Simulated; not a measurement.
Md40+, configuration [Kr] 4d10 4f14 5s1.

Calculated with a radial shooting solver on a logarithmic mesh with Libxc functionals: Dirac Kohn-Sham, LB94 model potential, spin-unpolarised, spherical densities, finite nucleus; Fermi nuclear charge, rms radius 5.89 fm (estimated from 0.836 A^(1/3) + 0.57 fm).

Energy parts (eV):
kinetic: 1241664.55
electron-nucleus: -2436412.29
Hartree: 256943.40
(The LB94 potential has no energy functional, so no total or exchange-correlation energy is given.)

Orbitals (lengths in bohr, moments of r in powers of bohr; r(90%) holds 90 % of the orbital's charge):
| orbital | occ. | eigenvalue (eV) | r(90%) | <r> | <r^2> | <r^4> | small-component weight |
|---|---|---|---|---|---|---|---|
| 1s1/2 | 2 | -147665.3 | 0.0221 | 0.01180 | 0.0001984 | 1.167e-07 | 1.59e-01 |
| 2s1/2 | 2 | -29792.37 | 0.0775 | 0.04855 | 0.002869 | 0.00001497 | 3.83e-02 |
| 2p1/2 | 2 | -28944.01 | 0.0664 | 0.03865 | 0.001922 | 8.224e-06 | 3.87e-02 |
| 2p3/2 | 4 | -22734.68 | 0.0817 | 0.05019 | 0.003073 | 0.00001861 | 3.13e-02 |
| 3s1/2 | 2 | -8772.179 | 0.188 | 0.1269 | 0.01860 | 0.0005277 | 1.34e-02 |
| 3p1/2 | 2 | -8369.329 | 0.180 | 0.1183 | 0.01648 | 0.0004362 | 1.34e-02 |
| 3p3/2 | 4 | -6898.285 | 0.208 | 0.1387 | 0.02240 | 0.0007847 | 1.12e-02 |
| 3d3/2 | 4 | -6258.501 | 0.185 | 0.1189 | 0.01658 | 0.0004823 | 1.11e-02 |
| 3d5/2 | 6 | -5976.931 | 0.192 | 0.1247 | 0.01813 | 0.0005663 | 1.06e-02 |
| 4s1/2 | 2 | -3321.982 | 0.389 | 0.2717 | 0.08346 | 0.009910 | 5.12e-03 |
| 4p1/2 | 2 | -3132.346 | 0.388 | 0.2677 | 0.08174 | 0.009719 | 5.05e-03 |
| 4p3/2 | 4 | -2721.915 | 0.439 | 0.3051 | 0.1056 | 0.01597 | 4.21e-03 |
| 4d3/2 | 4 | -2419.882 | 0.437 | 0.2967 | 0.1011 | 0.01536 | 4.02e-03 |
| 4d5/2 | 6 | -2345.875 | 0.451 | 0.3069 | 0.1080 | 0.01741 | 3.83e-03 |
| 4f5/2 | 6 | -1951.335 | 0.433 | 0.2849 | 0.09339 | 0.01442 | 3.53e-03 |
| 4f7/2 | 8 | -1929.778 | 0.439 | 0.2896 | 0.09631 | 0.01525 | 3.45e-03 |
| 5s1/2 | 1 | -1693.063 | 0.706 | 0.5069 | 0.2867 | 0.1110 | 2.24e-03 |

The highest occupied level is 5s1/2 at -1693.1 eV. For comparison, the ionisation energy in NIST's Atomic Spectra Database is 1660 eV (theoretical). In exact Kohn-Sham theory the highest level is minus the ionisation energy, but local and semilocal functionals leave it too shallow, through self-interaction and a potential that decays too fast; potentials with the right tail come closer.

Beside tabulated values, note that spin-unpolarised runs miss the spin-polarisation part of the exchange energy of open shells.

Time and hardware: the run behind this took 0.13 s (wall time) on one thread (processor not recorded).
